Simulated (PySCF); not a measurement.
**Highest orbital energy against ionisation energy along the 6p block**

Calculated with PySCF 2.14, no spin-orbit coupling. Each cell gives −ε(HOMO) / ΔSCF in eV; NIST values include spin-orbit coupling, (s) semi-empirical, (t) theoretical.

```tsv
species	UHF	LDA	PBE	PBE0	r2SCAN	NIST (lowest levels)
Tl²⁺ (aug-cc-pVTZ-DK3, spin-free X2C)	28.408 / 28.149	26.127 / 30.741	25.742 / 30.305	26.620 / 29.941	26.037 / 30.152	29.852
Pb²⁺ (aug-cc-pVTZ-DK3, spin-free X2C)	30.115 / 29.778	27.807 / 32.587	27.375 / 32.098	28.316 / 31.743	27.586 / 31.866	31.937
Bi²⁺ (aug-cc-pVTZ-DK3, spin-free X2C)	23.346 / 23.075	19.739 / 23.920	19.595 / 23.657	20.711 / 23.687	19.938 / 23.747	25.571
Po²⁺ (aug-cc-pVTZ-DK3, spin-free X2C)	25.980 / 25.635	21.961 / 26.399	21.826 / 26.135	23.058 / 26.207	22.234 / 26.288	27.3 ± 0.7 (s)
At²⁺ (aug-cc-pVTZ-DK3, spin-free X2C)	28.669 / 28.258	24.186 / 28.873	24.072 / 28.630	25.430 / 28.755	24.571 / 28.884	26.58 ± 0.05 (s)
Rn²⁺ (aug-cc-pVTZ-DK3, spin-free X2C)	28.140 / 27.527	24.393 / 29.046	24.156 / 28.661	25.424 / 28.673	24.424 / 28.583	29.4 ± 1 (s)
```

Question: How far is −ε(HOMO) from ΔSCF on average for each method, and why?

Answer: UHF 0.37 eV; LDA -4.56 eV; PBE -4.45 eV; PBE0 -3.24 eV; r2SCAN -4.12 eV. Hartree-Fock orbital energies lack relaxation and so exceed the ΔSCF value; semilocal functionals have convex E(N) from self-interaction, so their HOMO lies far too high; exact exchange moves hybrids part of the way back.
